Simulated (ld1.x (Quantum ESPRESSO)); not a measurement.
# PBEsol TM dataset for plutonium, scalar-relativistic all-electron reference.

plutonium (Pu), norm-conserving Troullier–Martins (Kleinman–Bylander form), made with ld1.x (Quantum ESPRESSO) 7.5 (PBEsol, scalar-relativistic). Core [Xe] 4f14 5d10, reference 5f6 6s2 6p6 6d0 7s1 7p1. Waves: 6s (bound): rc 2.55 bohr; 6p (bound): rc 1.90 bohr; 5f (bound): rc 1.50 bohr; 6d (bound, empty): rc 2.65 bohr. Local part: the d channel. Core correction: none.

Occupied shells without a wave of their own: 7p, 7s. They enter only through the test configuration that unscreens the potential.

All-electron outer shells of the reference configuration (PBEsol, scalar-relativistic, ld1.x):

```csv
shell,level (eV),outermost node (bohr),outermost maximum (bohr)
5p,-224.41,0.39,0.67
5d,-107.43,0.41,0.76
6s,-50.65,0.75,1.29
6p,-23.98,0.85,1.56
7s,-4.82,1.69,3.38
5f,-3.51,0.42,0.99
6d,-2.47,1.03,2.38
7p,-1.68,2.17,5.05
```

Calculated quality:

```json
{
  "Cutoffs needed": "110 Ry and 140 Ry (the cutoffs (Ry, on a coarse ladder) from which the occupation-weighted sum of valence levels, in a spherical-Bessel basis at the reference potential, stays within 10 and 1 mRy of its value at 400 Ry)",
  "Ghost test": "no extra level below or beside the all-electron valence levels (s, p, f, d tested) (spherical-Bessel basis up to 400 Ry, 20 bohr box)",
  "Largest excitation error": "-2289 meV (all-electron minus pseudo) for 5f5 6s2 6p6 6d0 7s0 7p0, out of 7 test configurations"
}
```

The potential misses its own reference levels by up to 0.9 eV.

Generation and tests took about 6.1 s on one core of a shared server CPU.
